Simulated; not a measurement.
Isolated molecules relaxed with PBE0-D4/def2-TZVP; ΔE leaves out vibrations. CCSD(T)/CBS adds triple-zeta CCSD(T) − MP2 to the extrapolated MP2 energy (def2 sets, frozen cores). Double bonds are as drawn, so ΔE can hold a change between cis and trans. DFT in def2-TZVPP. Elements past krypton have def2 core potentials. For Br, In outer-core shells are correlated without core-valence functions, which leaves a few kJ/mol of doubt a bond. Scalar relativity is left out up to krypton. Each species was taken in one conformer, which may not be the lowest.

`[NH2][In]([NH2])[Br]` + `C/C=C(\O)Cl` → `[NH2][In]([OH])[Br]` + `C/C=C(\N)Cl`  (formal exchange of groups at the In–N bond)

**Question.** Is it downhill or uphill in electronic energy at CCSD(T)/CBS, and by how much? (An estimate is asked.)

**Answer.** The program gave: Downhill: ΔE = -33.0 kJ/mol.

**Question.** What do these levels give: r2SCAN-D4, PBE0-D4, r2SCAN, CCSD(T)/def2-TZVPP, MP2/def2-QZVPP, MP2/CBS(def2)? (Estimate.)

**Answer.** The calculation gave: r2SCAN-D4 -34.0, PBE0-D4 -32.6, r2SCAN -33.8, CCSD(T)/def2-TZVPP -31.3, MP2/def2-QZVPP -36.3, MP2/CBS(def2) -36.9 kJ/mol.

Largest T1 diagnostic among the species: 0.013.

Wall times of runs on species here (7 to 11 atoms): PBE0-D4/def2-TZVPP single point (4 runs), 2.5 to 4 s each on 2 to 4 threads; CCSD(T)/def2-TZVPP single point (4 runs), 4.2 s to 2.2 min each on 2 to 4 threads, plus one NVIDIA H100 GPU for one of the runs. They ran on AMD EPYC 7R13 or Arm Neoverse V1 (where recorded). Some hosts and some GPUs were shared, and the program was a development build.
